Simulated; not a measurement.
Ir+, 76 electrons, occupied as [Xe] 4f14 5d7 6s1. All-electron calculation, scalar-relativistic Kohn-Sham, SCAN, spin-polarised, spherical densities, finite nucleus; open shells are filled with parallel spins first (spin-orbit coupling, left out, can overturn this in heavy ions); meta-GGA in the generalised Kohn-Sham scheme; Fermi nuclear charge, rms radius 5.4032 fm. Program: a radial shooting solver on a logarithmic mesh with Libxc functionals.

Radial electron density D(r) = 4 pi r^2 rho(r):

```
   r/bohr * D(r) (the largest magnitude, 143, reaches the edge; | marks zero)
 0.001036 |   *
 0.001206 |    *
 0.001416 |     *
 0.001648 |      *
 0.001918 |        *
 0.002251 |          *
 0.002621 |             *
 0.003051 |               *
 0.003552 |                  *
 0.004168 |                      *
 0.004852 |                          *
 0.005649 |                             *
 0.006629 |                                 *
 0.007717 |                                    *
 0.008984 |                                      *
  0.01054 |                                        *
  0.01227 |                                        *
  0.01429 |                                       *
  0.01677 |                                     *
  0.01952 |                                    *
  0.02273 |                                   *
  0.02667 |                                    *
  0.03105 |                                        *
  0.03614 |                                             *
  0.04241 |                                                  *
  0.04938 |                                                      *
  0.05748 |                                                      *
  0.06746 |                                                  *
  0.07853 |                                             *
  0.09142 |                                          *
   0.1064 |                                           *
   0.1249 |                                               *
   0.1454 |                                                  *
   0.1693 |                                                *
   0.1986 |                                        *
   0.2312 |                               *
   0.2692 |                          *
   0.3159 |                            *
   0.3678 |                               *
   0.4282 |                               *
   0.5024 |                         *
   0.5849 |                 *
   0.6809 |            *
   0.7991 |        *
   0.9303 |       *
    1.083 |     *
    1.271 |    *
     1.48 |   *
    1.722 | *
    2.021 |*
    2.353 |*
    2.739 |*
    3.189 *
    3.742 *
    4.357 *
    5.072 *
    5.952 *
    6.929 *
    8.067 *
```

D(r) has 4 maxima, at r = 0.0117, 0.0539, 0.150, 0.392 bohr, and minima at 0.0225, 0.0967, 0.278 bohr, inside which lie 1.89, 11.06, 30.01 electrons.

Time and hardware: the calculation behind this took 0.29 s (wall time) on one thread (processor not recorded).
